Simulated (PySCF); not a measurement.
# Au(NCMe)(SH): computed shieldings and shifts

Au(NCMe)(SH), C2H4AuNS, point group C1.

Geometry:
```tsv
atom	x (Å)	y (Å)	z (Å)
Au1	0.092	0.046	-2.234
N2	0.108	0.041	-0.209
C3	0.125	0.050	0.944
C4	0.145	0.058	2.391
H5	1.050	0.571	2.748
H6	0.145	-0.973	2.773
H7	-0.740	0.585	2.776
S8	0.148	0.087	-4.501
H9	-1.073	-0.465	-4.688
```

GIAO calculations in PySCF on the PBE0-D3(BJ)/def2-SVP structure: isolated species, scalar relativity only through the core potential, equivalent atoms averaged; basis pcSseg-1 (def2-TZVP on Au).

(1) Give the isotropic shieldings (ppm) with KT2, PBE0.

(2) And the chemical shifts, against references computed in the same way?

(3) Which part of the shielding of S8 depends on the functional?

Results:

(1) 
| atoms | environment | KT2 | PBE0 |
| --- | --- | --- | --- |
| S8 | sulfur bonded to Au, H | 765 | 796 |
| N2 | nitrogen bonded to C, Au | 59.8 | 42.2 |
| C3 | carbon bonded to C, N | 84.9 | 72.7 |
| C4 | carbon bonded to C, 3 H | 181.3 | 183.1 |
| H5/H6/H7 | hydrogen on a carbon bonded to C | 29.03 | 29.14 |
| H9 | hydrogen on a sulfur bonded to Au | 31.05 | 31.43 |
| HOMO–LUMO gap (eV) | – | 2.99 | 4.84 |

(2) 
| atoms | nucleus, reference | KT2 | PBE0 |
| --- | --- | --- | --- |
| S8 | ³³S, CS2 | -246 | -300 |
| N2 | ¹⁵N, NH3 | 204.5 | 223.5 |
| C3 | ¹³C, TMS | 98.3 | 111.7 |
| C4 | ¹³C, TMS | 1.9 | 1.3 |
| H5/H6/H7 | ¹H, TMS | 2.14 | 2.13 |
| H9 | ¹H, TMS | 0.13 | -0.16 |

(3) Diamagnetic: KT2 1058, PBE0 1056 ppm; paramagnetic: KT2 -294, PBE0 -261 ppm. The diamagnetic part, set mainly by inner electrons, hardly moves; the paramagnetic part goes with low-lying magnetically allowed excitations and carries the spread.

Au is described by an effective core potential, so it has no shielding of its own here; spin–orbit effects on the atoms bonded to it, which can be large, are absent, and the values of these neighbours are rough. Experimental scales use liquid or dissolved standards, which lie at an offset from isolated NH3 (liquid NH3: subtract about 20 ppm). Unscaled 15N shifts of sp2 nitrogen come out 20 to 40 ppm too high even then.

Wall times with 9 atoms in the input: PBE0/pcSseg-1 Au:def2-TZVP NMR shielding, 12 s; KT2/pcSseg-1 Au:def2-TZVP NMR shielding, 17 s. They ran on one thread (processor not recorded). This isn't a like-for-like benchmark.
